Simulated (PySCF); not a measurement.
A species of formula C7H16NP has this rotational fingerprint, computed with PBE0/pcSseg-1 in PySCF (dipole) on a GFN2-xTB geometry, gas phase:

- Rotational constants: A = 1627, B = 1007, C = 755.5 MHz
- Dipole components: |μa| = 0.15 D, |μb| = 1.24 D, |μc| = 0.55 D
- Inertial defect: -143.66 u·Å²
- κ: -0.42

Question: Which candidate fits, each taken in the one conformer that was computed?
A. `[CH3:1][CH2:2][CH2:3][P@@:4]1(=[NH:5])[CH2:6][CH2:7][C@@H:8]1[CH3:9]` with C1–C2–C3–P4 -82°, C2–C3–P4–N5 61°, C3–P4–C6–C7 91°, P4–C6–C7–C8 15°, C6–C7–C8–C9 98°, C3–P4–C8–C7 -90°
B. `[CH3:1][CH2:2]/[CH:3]=[P:4]\[N:5]([CH2:6][CH3:7])[CH2:8][CH3:9]` with C1–C2–C3–P4 113°, C3–P4–N5–C6 -82°, P4–N5–C6–C7 146°, P4–N5–C8–C9 -55°
C. `[CH2:1]=[CH:2][P:3]([CH2:4][CH3:5])[N:6]([CH3:7])[CH2:8][CH3:9]` with C1–C2–P3–C4 -150°, C2–P3–C4–C5 170°, C2–P3–N6–C7 -31°, P3–N6–C8–C9 -85°
D. `[CH3:1][NH:2][P:3]1[CH2:4][CH2:5][CH2:6][CH2:7][CH2:8][CH2:9]1` with C1–N2–P3–C4 180°, N2–P3–C4–C5 177°, P3–C4–C5–C6 36°, C4–C5–C6–C7 54°, C5–C6–C7–C8 -101°
E. `[CH3:1][CH2:2]/[C:3]([CH3:4])=[P:5]/[CH2:6][N:7]([CH3:8])[CH3:9]` with C1–C2–C3–C4 67°, C3–P5–C6–N7 64°, P5–C6–N7–C8 -171°
F. `[CH2:1]=[CH:2][CH2:3][P:4]([CH3:5])[CH2:6][N:7]([CH3:8])[CH3:9]` with C1–C2–C3–P4 -114°, C2–C3–P4–C5 167°, C3–P4–C6–N7 163°, P4–C6–N7–C8 68°

Answer: B. It is CC/C=P\N(CC)CC, an asymmetric top, point group C1. The candidates at the same level (rigid rotor, commonest isotopes):

```csv
SMILES,A (MHz),B (MHz),C (MHz),μa (D),μb (D),μc (D),Δ (u·Å²),point group,rotor
C=CP(CC)N(C)CC,1570,1143,832.8,0.39,0.05,1.30,-157.20,C1,asymmetric top
CNP1CCCCCC1,2403,967.6,762.4,0.19,0.28,0.44,-69.72,C1,asymmetric top
CC/C=P\N(CC)CC,1627,1007,755.5,0.15,1.24,0.55,-143.66,C1,asymmetric top
CC/C(C)=P/CN(C)C,2779,694.5,638.8,0.59,1.52,0.01,-118.49,C1,near-prolate asymmetric top
C=CCP(C)CN(C)C,1843,833.9,685.6,0.28,0.58,0.88,-143.06,C1,asymmetric top
CCC[P@@]1(=N)CC[C@@H]1C,2225,913.6,878.6,2.10,1.54,1.61,-205.14,C1,near-prolate asymmetric top
```

`C=CP(CC)N(C)CC` has B 14 % too high; `CCC[P@@]1(=N)CC[C@@H]1C` has A 37 % too high; `CNP1CCCCCC1` has A 48 % too high; `CC/C(C)=P/CN(C)C` has A 71 % too high; `C=CCP(C)CN(C)C` has B 17 % too low. No structure here is proved a minimum.

Time and hardware: 6 timed runs behind this (PBE0/pcSseg-1 NMR shielding; inputs of 25 atoms) took 58 s to 2.7 min of wall time each (median 2.1 min), on one thread of Arm Neoverse V1 (where recorded). Some hosts were shared with other jobs.
